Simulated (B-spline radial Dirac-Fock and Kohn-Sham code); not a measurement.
EELS cross sections of the Am N2 edge

System: the free americium atom, configuration [Rn] 5f7 7s2. Method: the first Born approximation with generalised oscillator strengths from a Dirac-Hartree-Slater potential (longitudinal and transverse terms; continuum final states only, so no white lines or fine structure). Computed with a radial finite-basis atomic code. The edge is taken at 1438.0 eV (tabulated value).

Partial cross sections σ(β, Δ) in barn, integrated over a window Δ above the edge and up to the collection semi-angle β, for parallel illumination:

```tsv
E₀ (kV)	β (mrad)	Δ = 25 eV	Δ = 50 eV	Δ = 100 eV	Δ = 200 eV	Δ = 300 eV
60	5	0.588	1.15	2.18	3.97	5.46
60	10	1.99	3.89	7.44	13.7	18.9
60	50	12.4	24.8	49.0	95.3	137
80	100	18.7	37.3	75.4	157	235
100	5	0.939	1.83	3.48	6.35	8.76
100	20	5.72	11.3	22.0	41.5	58.8
100	100	17.4	34.7	70.0	146	220
120	10	2.94	5.75	11.1	20.6	28.8
120	20	?	?	?	?	?
120	100	16.3	32.5	65.8	138	208
200	10	3.50	6.88	13.3	25.0	35.2
200	20	5.85	11.6	22.8	43.6	62.4
200	100	13.5	26.9	54.5	115	174
300	10	3.89	7.67	14.9	28.2	40.0
```

Q: Give the row for 120 kV and 20 mrad.

A: 5.79 b for 25 eV, 11.5 b for 50 eV, 22.3 b for 100 eV, 42.3 b for 200 eV, 60.0 b for 300 eV.
